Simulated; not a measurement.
Db, 105 electrons, occupied as [Rn] 5f14 6d3 7s2. All-electron calculation, scalar-relativistic Kohn-Sham, exchange-only B88, spin-polarised, spherical densities, finite nucleus; open shells are filled with parallel spins first (spin-orbit coupling, left out, can overturn this in heavy ions); Fermi nuclear charge, rms radius 5.96 fm (estimated from 0.836 A^(1/3) + 0.57 fm). Program: a radial shooting solver on a logarithmic mesh with Libxc functionals.

Normalised radial functions P(r) = r R(r), r in bohr:

| r | 5f up | 7s up | 6d up |
|---|---|---|---|
| 0.001546 | 0.0000 | 0.0428 | 0.0000 |
| 0.001829 | 0.0000 | 0.0456 | 0.0001 |
| 0.002163 | 0.0000 | 0.0482 | 0.0001 |
| 0.002559 | 0.0000 | 0.0504 | 0.0002 |
| 0.003027 | 0.0000 | 0.0520 | 0.0002 |
| 0.003581 | 0.0000 | 0.0526 | 0.0004 |
| 0.004236 | 0.0000 | 0.0519 | 0.0006 |
| 0.005011 | 0.0000 | 0.0496 | 0.0009 |
| 0.005927 | 0.0001 | 0.0453 | 0.0013 |
| 0.007011 | 0.0001 | 0.0387 | 0.0021 |
| 0.008294 | 0.0002 | 0.0292 | 0.0031 |
| 0.009811 | 0.0003 | 0.0169 | 0.0047 |
| 0.01161 | 0.0006 | 0.0018 | 0.0071 |
| 0.01373 | 0.0011 | -0.0157 | 0.0106 |
| 0.01624 | 0.0019 | -0.0343 | 0.0155 |
| 0.01921 | 0.0034 | -0.0523 | 0.0225 |
| 0.02273 | 0.0060 | -0.0670 | 0.0320 |
| 0.02688 | 0.0104 | -0.0752 | 0.0445 |
| 0.0318 | 0.0177 | -0.0732 | 0.0605 |
| 0.03762 | 0.0296 | -0.0583 | 0.0794 |
| 0.0445 | 0.0485 | -0.0295 | 0.1003 |
| 0.05264 | 0.0776 | 0.0106 | 0.1204 |
| 0.06227 | 0.1203 | 0.0548 | 0.1355 |
| 0.07367 | 0.1802 | 0.0913 | 0.1394 |
| 0.08714 | 0.2591 | 0.1056 | 0.1254 |
| 0.1023 | 0.3503 | 0.0879 | 0.0904 |
| 0.121 | 0.4554 | 0.0341 | 0.0299 |
| 0.1431 | 0.5536 | -0.0429 | -0.0481 |
| 0.1693 | 0.6197 | -0.1144 | -0.1267 |
| 0.2002 | 0.6226 | -0.1443 | -0.1811 |
| 0.2369 | 0.5328 | -0.1073 | -0.1856 |
| 0.2802 | 0.3346 | -0.0076 | -0.1255 |
| 0.3315 | 0.0366 | 0.1140 | -0.0080 |
| 0.3921 | -0.3226 | 0.1944 | 0.1338 |
| 0.4638 | -0.6802 | 0.1805 | 0.2491 |
| 0.5487 | -0.9661 | 0.0635 | 0.2890 |
| 0.6491 | -1.1264 | -0.1099 | 0.2281 |
| 0.7678 | -1.1456 | -0.2592 | 0.0763 |
| 0.9083 | -1.0460 | -0.3126 | -0.1282 |
| 1.074 | -0.8719 | -0.2393 | -0.3374 |
| 1.271 | -0.6702 | -0.0580 | -0.5105 |
| 1.503 | -0.4774 | 0.1783 | -0.6234 |
| 1.779 | -0.3155 | 0.4058 | -0.6699 |
| 2.104 | -0.1932 | 0.5725 | -0.6568 |
| 2.489 | -0.1090 | 0.6498 | -0.5984 |
| 2.944 | -0.0561 | 0.6351 | -0.5108 |
| 3.483 | -0.0260 | 0.5479 | -0.4093 |
| 4.12 | -0.0106 | 0.4203 | -0.3073 |
| 4.873 | -0.0038 | 0.2868 | -0.2156 |
| 5.765 | -0.0011 | 0.1731 | -0.1407 |
| 6.819 | -0.0003 | 0.0915 | -0.0847 |
| 8.067 | -0.0001 | 0.0417 | -0.0466 |
| 9.543 | 0.0000 | 0.0161 | -0.0230 |
| 11.29 | 0.0000 | 0.0051 | -0.0101 |
| 13.35 | 0.0000 | 0.0013 | -0.0038 |
| 15.8 | 0.0000 | 0.0002 | -0.0012 |
| 18.69 | 0.0000 | 0.0000 | -0.0003 |

5f up: eigenvalue -22.302 eV, 1 radial node at r = 0.338 bohr, <r> = 0.904 bohr, 90 % of the charge inside 1.41 bohr. 7s up: eigenvalue -6.338 eV, 6 radial nodes at r = 0.0118, 0.0505, 0.131, 0.283, 0.585, 1.33 bohr, <r> = 3.11 bohr, 90 % of the charge inside 4.57 bohr. 6d up: eigenvalue -2.840 eV, 3 radial nodes at r = 0.129, 0.335, 0.820 bohr, <r> = 2.56 bohr, 90 % of the charge inside 4.12 bohr.

The calculation behind this took 0.46 s on one thread (processor not recorded).
